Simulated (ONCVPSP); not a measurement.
At: ONCV pseudisation with PBE, scalar-relativistic reference atom.

ONCVPSP 4.0.1 was run on this input:

```
# ATOM AND REFERENCE CONFIGURATION
# atsym  z   nc   nv     iexc    psfile
  At 85.00   10    5        4      upf
#
#   n    l    f
    1    0    2.00
    2    0    2.00
    2    1    6.00
    3    0    2.00
    3    1    6.00
    3    2   10.00
    4    0    2.00
    4    1    6.00
    4    2   10.00
    4    3   14.00
    5    0    2.00
    5    1    6.00
    5    2   10.00
    6    0    2.00
    6    1    4.00
#
# PSEUDOPOTENTIAL AND OPTIMIZATION
# lmax
    2
#
#   l,   rc,      ep,       ncon, nbas, qcut
    0    1.20    0.00    5    8    9.10
    1    1.65    0.00    4    7    7.20
    2    1.65    0.00    4    8    7.90
#
# LOCAL POTENTIAL
# lloc, lpopt,  rc(5),   dvloc0
    4    5    1.15    3.00
#
# VANDERBILT-KLEINMAN-BYLANDER PROJECTORs
# l, nproj, debl
    0    2    3.00
    1    2    1.60
    2    3    0.90
#
# MODEL CORE CHARGE
# icmod, fcfact, rcfact
    3    2.00    1.55
#
# LOG DERIVATIVE ANALYSIS
# epsh1, epsh2, depsh
   -9.00    5.00    0.04
#
# OUTPUT GRID
# rlmax, drl
    6.00    0.01
#
# TEST CONFIGURATIONS
# ncnf
    4
# nvcnf
#   n    l    f
    5
    5    0    2.00
    5    1    6.00
    5    2   10.00
    6    0    2.00
    6    1    5.00
#
    5
    5    0    2.00
    5    1    6.00
    5    2   10.00
    6    0    2.00
    6    1    3.00
#
    5
    5    0    2.00
    5    1    6.00
    5    2   10.00
    6    0    2.00
    6    1    2.00
#
    5
    5    0    2.00
    5    1    6.00
    5    2    9.00
    6    0    2.00
    6    1    5.00
#
```

Command:

```bash
oncvpsp.x < At.dat > At.out
```

The program printed (shortened: citation, most of the input echo, consistency checks and plot data are left out):

```
ONCVPSP  (Optimized Norm-Conservinng Vanderbilt PSeudopotential)
scalar-relativistic version 4.0.1

#   n    l    f        energy (Ha)
    1    0    2.00    -3.5262416E+03
    2    0    2.00    -6.3953244E+02
    2    1    6.00    -5.4376204E+02
    3    0    2.00    -1.5628928E+02
    3    1    6.00    -1.2912939E+02
    3    2   10.00    -1.0275155E+02
    4    0    2.00    -3.7065034E+01
    4    1    6.00    -2.8173878E+01
    4    2   10.00    -1.8290860E+01
    4    3   14.00    -7.4792868E+00
    5    0    2.00    -7.1855610E+00
    5    1    6.00    -4.6240179E+00
    5    2   10.00    -1.7854257E+00
    6    0    2.00    -1.0241021E+00
    6    1    4.00    -5.3167626E-01

Reference configufation results
  iterations    26
  all-electron total energy (Ha)   -2.28675402D+04

Begin loop to  construct optimized pseudo wave functions
and semi-local pseudopoentials for all angular momenta

Calculating optimized projector #   1

 for l=   0

    Fraction of norm inside rc  0.938116
    Optimizing pswf for qcut=   9.10 a_B^-1,  ecut=  41.38 Ha
    Residual kinetic energy error=  2.20D-03 Ha

    Energy error per electron        Cutoff
         Ha          eV             Ha
         0.01000     0.27211       35.53
         0.00100     0.02721       62.01
         0.00010     0.00272      114.90
         0.00001     0.00027      130.51

Calculating optimized projector #   2

 for l=   0

    Fraction of norm inside rc  0.093788
    Optimizing pswf for qcut=   9.10 a_B^-1,  ecut=  41.38 Ha
    Residual kinetic energy error=  1.36D-03 Ha

    Energy error per electron        Cutoff
         Ha          eV             Ha
         0.01000     0.27211       33.60
         0.00100     0.02721       43.39
         0.00010     0.00272      106.88
         0.00001     0.00027      134.44

Calculating optimized projector #   1

 for l=   1

    Fraction of norm inside rc  0.983777
    Optimizing pswf for qcut=   7.21 a_B^-1,  ecut=  25.99 Ha
    Residual kinetic energy error=  2.91D-05 Ha

    Energy error per electron        Cutoff
         Ha          eV             Ha
         0.01000     0.27211       17.40
         0.00100     0.02721       21.31
         0.00010     0.00272       24.31
         0.00001     0.00027       34.70

Calculating optimized projector #   2

 for l=   1

    Fraction of norm inside rc  0.139528
    Optimizing pswf for qcut=   7.21 a_B^-1,  ecut=  25.99 Ha
    Residual kinetic energy error=  1.39D-05 Ha

    Energy error per electron        Cutoff
         Ha          eV             Ha
         0.01000     0.27211       14.84
         0.00100     0.02721       18.94
         0.00010     0.00272       22.34
         0.00001     0.00027       36.62

WARNING wellstate: negative energy specified for n= 6 l=  2
WARNING scattering state with energy  0.25000000
WARNING will be used for the first projector

   Wellstate for l =  2  n =  6
     eigenvalue =   0.2500
     asymptotic potential =   0.7500
     half-point radius =  3.0359

   Wellstate for l =  2  n =  7
     eigenvalue =   1.1500
     asymptotic potential =   1.6500
     half-point radius =  3.9577

Calculating optimized projector #   1

 for l=   2

    Fraction of norm inside rc  0.895520
    Optimizing pswf for qcut=   7.89 a_B^-1,  ecut=  31.16 Ha
    Residual kinetic energy error=  7.42D-05 Ha

    Energy error per electron        Cutoff
         Ha          eV             Ha
         0.01000     0.27211       22.33
         0.00100     0.02721       26.67
         0.00010     0.00272       30.92
         0.00001     0.00027       78.47

Calculating optimized projector #   2

 for l=   2

    Fraction of norm inside rc  0.083373
    Optimizing pswf for qcut=   7.89 a_B^-1,  ecut=  31.16 Ha
    Residual kinetic energy error=  3.75D-05 Ha

    Energy error per electron        Cutoff
         Ha          eV             Ha
         0.01000     0.27211       19.90
         0.00100     0.02721       25.19
         0.00010     0.00272       29.57
         0.00001     0.00027       39.98

Calculating optimized projector #   3

 for l=   2

    Fraction of norm inside rc  0.063049
    Optimizing pswf for qcut=   7.89 a_B^-1,  ecut=  31.16 Ha
    Residual kinetic energy error=  4.48D-05 Ha

    Energy error per electron        Cutoff
         Ha          eV             Ha
         0.01000     0.27211       19.82
         0.00100     0.02721       25.33
         0.00010     0.00272       29.80
         0.00001     0.00027       38.14

Construct Vanderbilt / Kleinmman-Bylander projectors

B matrix Hermiticity error, ll=   0
   1   2    2.0878E-03

  Orthonormal projector coefficients  2.0370E+01 -7.1697E-01

B matrix Hermiticity error, ll=   1
   1   2    8.9774E-04

  Orthonormal projector coefficients  6.2318E+00  6.4224E-01

B matrix Hermiticity error, ll=   2
   1   2    3.6263E-04
   1   3   -4.3115E-04
   2   3    5.8469E-05

  Orthonormal projector coefficients -8.0785E+00  3.4398E+00 -1.4831E+00

Model core correction analysis
  based on d2Exc/dn_idn_j

d2excae - all-electron derivatives

   -3.281124D-02   -2.841910D-02   -1.865510D-02   -2.932788D-03
   -1.896610D-03
   -2.841915D-02   -2.783892D-02   -2.162428D-02   -3.761119D-03
   -1.881900D-03
   -1.865515D-02   -2.162431D-02   -2.201632D-02   -8.764775D-03
   -3.963580D-03
   -2.932749D-03   -3.760993D-03   -8.764493D-03   -2.335482D-02
   -1.870953D-02
   -1.896623D-03   -1.881868D-03   -3.963390D-03   -1.870900D-02
   -2.212691D-02

d2excps - pseudofunction derivatives with no core correction

   -4.513795D-02   -3.809292D-02   -2.308135D-02   -4.639065D-03
   -2.832707D-03
   -3.809331D-02   -3.419971D-02   -2.353485D-02   -5.510586D-03
   -2.754084D-03
   -2.308178D-02   -2.353493D-02   -2.365811D-02   -9.361412D-03
   -4.165356D-03
   -4.639148D-03   -5.510544D-03   -9.361126D-03   -2.362347D-02
   -1.889050D-02
   -2.832794D-03   -2.754101D-03   -4.165164D-03   -1.888997D-02
   -2.222822D-02

rms 2nd derivative error    4.218637E-03

rmatch, rhocmatch    0.6607   40.3070

Teter function model core charge with specified parameters

d2excps - pseudofunction derivatives with core correction

   -3.403060D-02   -2.907738D-02   -1.924121D-02   -3.393833D-03
   -1.977511D-03
   -2.907752D-02   -2.659390D-02   -2.045926D-02   -4.471826D-03
   -2.017289D-03
   -1.924129D-02   -2.045922D-02   -2.198550D-02   -9.037416D-03
   -3.940792D-03
   -3.393814D-03   -4.471721D-03   -9.037142D-03   -2.340311D-02
   -1.875765D-02
   -1.977526D-03   -2.017256D-03   -3.940600D-03   -1.875711D-02
   -2.213789D-02

rms 2nd derivative error    5.982760E-04

Pseudoatom total energy -264.353192

Diagnostic tests using Vanderbilt-Kleinman-Bylander pseudopotentials
  1 or more projectors used as specified by nproj input data

   l    rcore       rmatch      e in        delta e   norm test  slope test

   0   1.2017764   1.2382649  -7.1855610  -0.0000235   1.0004727   1.0004563
   0   1.2017764   1.2382649  -1.0241021   0.0000308   1.0000983   1.0000930

   1   1.6501243   1.7002256  -4.6240179   0.0000126   1.0002870   1.0002669
   1   1.6501243   1.7002256  -0.5316763   0.0000101   1.0000621   1.0000395

   2   1.6501243   1.7002256  -1.7854257  -0.0000751   1.0002398   1.0002246
   2   1.6501243   1.7002256   0.2500000  -0.0001157   1.0004248   1.0004248
   2   1.6501243   1.7002256   1.1500000  -0.0000859   1.0003890   1.0003890

 Testing for bound ghosts
   n   l    E NL Schr. Eq   E Basis Diag.   E Cutoff

   1   0       -7.185584       -7.185583    183.22
   2   0       -1.024071       -0.980213    183.22

   2   1       -4.624005       -4.624003     82.96
   3   1       -0.531666       -0.513801     82.96

   3   2       -1.785501       -1.785493    163.36

 Testing for highly-localized positive-energy ghosts
       l    <radius>/rc     E Basis Diag.   E Cutoff

       0        0.710562       16.465343    183.22  WARNING - GHOST(+)

Test configuration 0

   n   l     f        eae           eps        diff
   1   0  2.0000-3526.24160314
   2   0  2.0000 -639.53243997
   2   1  6.0000 -543.76203801
   3   0  2.0000 -156.28927507
   3   1  6.0000 -129.12938795
   3   2 10.0000 -102.75155250
   4   0  2.0000  -37.06503413
   4   1  6.0000  -28.17387823
   4   2 10.0000  -18.29086013
   4   3 14.0000   -7.47928681
   5   0  2.0000   -7.18556104   -7.18558449   -2.35D-05
   5   1  6.0000   -4.62401793   -4.62400529    1.26D-05
   5   2 10.0000   -1.78542572   -1.78550086   -7.51D-05
   6   0  2.0000   -1.02410214   -1.02407130    3.08D-05
   6   1  4.0000   -0.53167626   -0.53166620    1.01D-05

    Total energies and differences
      AE_ref= -2.28675402D+04  AE_tst= -2.28675402D+04  dif=  0.00D+00
      PS_ref= -2.64353192D+02  PS_tst= -2.64353192D+02  dif= -2.84D-13
      PSP excitation error=  2.84D-13

Test configuration 1

   n   l     f        eae           eps        diff
   1   0  2.0000-3525.90782463
   2   0  2.0000 -639.19967715
   2   1  6.0000 -543.42919393
   3   0  2.0000 -155.95694327
   3   1  6.0000 -128.79705106
   3   2 10.0000 -102.41922973
   4   0  2.0000  -36.73302083
   4   1  6.0000  -27.84190442
   4   2 10.0000  -17.95893962
   4   3 14.0000   -7.14742611
   5   0  2.0000   -6.85467115   -6.85439262    2.79D-04
   5   1  6.0000   -4.29337083   -4.29306272    3.08D-04
   5   2 10.0000   -1.45614503   -1.45625343   -1.08D-04
   6   0  2.0000   -0.71198927   -0.71196090    2.84D-05
   6   1  5.0000   -0.24501323   -0.24499849    1.47D-05

    Total energies and differences
      AE_ref= -2.28675402D+04  AE_tst= -2.28679255D+04  dif= -3.85D-01
      PS_ref= -2.64353192D+02  PS_tst= -2.64738670D+02  dif= -3.85D-01
      PSP excitation error=  1.74D-04

Test configuration 2

   n   l     f        eae           eps        diff
   1   0  2.0000-3526.62044434
   2   0  2.0000 -639.90940114
   2   1  6.0000 -544.13914219
   3   0  2.0000 -156.66541261
   3   1  6.0000 -129.50553268
   3   2 10.0000 -103.12767897
   4   0  2.0000  -37.44053112
   4   1  6.0000  -28.54929243
   4   2 10.0000  -18.66616850
   4   3 14.0000   -7.85447894
   5   0  2.0000   -7.55881277   -7.55940043   -5.88D-04
   5   1  6.0000   -4.99670700   -4.99725449   -5.47D-04
   5   2 10.0000   -2.15545768   -2.15549804   -4.04D-05
   6   0  2.0000   -1.36852971   -1.36852764    2.07D-06
   6   1  3.0000   -0.84792183   -0.84795428   -3.25D-05

    Total energies and differences
      AE_ref= -2.28675402D+04  AE_tst= -2.28668529D+04  dif=  6.87D-01
      PS_ref= -2.64353192D+02  PS_tst= -2.63665524D+02  dif=  6.88D-01
      PSP excitation error= -3.53D-04

Test configuration 3

   n   l     f        eae           eps        diff
   1   0  2.0000-3527.03698057
   2   0  2.0000 -640.32310188
   2   1  6.0000 -544.55305339
   3   0  2.0000 -157.07784334
   3   1  6.0000 -129.91797240
   3   2 10.0000 -103.54009837
   4   0  2.0000  -37.85194815
   4   1  6.0000  -28.96057619
   4   2 10.0000  -19.07728653
   4   3 14.0000   -8.26541695
   5   0  2.0000   -7.96669666   -7.96816167   -1.47D-03
   5   1  6.0000   -5.40363414   -5.40505941   -1.43D-03
   5   2 10.0000   -2.55825680   -2.55828499   -2.82D-05
   6   0  2.0000   -1.73768693   -1.73777147   -8.45D-05
   6   1  2.0000   -1.18711468   -1.18725782   -1.43D-04

    Total energies and differences
      AE_ref= -2.28675402D+04  AE_tst= -2.28658376D+04  dif=  1.70D+00
      PS_ref= -2.64353192D+02  PS_tst= -2.62649636D+02  dif=  1.70D+00
      PSP excitation error= -9.55D-04

Test configuration 4

   n   l     f        eae           eps        diff
   1   0  2.0000-3526.49883691
   2   0  2.0000 -639.79937888
   2   1  6.0000 -544.02876388
   3   0  2.0000 -156.54998655
   3   1  6.0000 -129.38994659
   3   2 10.0000 -103.01368713
   4   0  2.0000  -37.31921491
   4   1  6.0000  -28.42736693
   4   2 10.0000  -18.54402825
   4   3 14.0000   -7.73140787
   5   0  2.0000   -7.41406529   -7.41104050    3.02D-03
   5   1  6.0000   -4.83709811   -4.83655039    5.48D-04
   5   2  9.0000   -1.96398374   -1.96343124    5.53D-04
   6   0  2.0000   -1.10368634   -1.10339721    2.89D-04
   6   1  5.0000   -0.57915260   -0.57906001    9.26D-05

    Total energies and differences
      AE_ref= -2.28675402D+04  AE_tst= -2.28662215D+04  dif=  1.32D+00
      PS_ref= -2.64353192D+02  PS_tst= -2.63034000D+02  dif=  1.32D+00
      PSP excitation error= -4.60D-04
```

The run took about 6 s on one core of a shared server CPU.
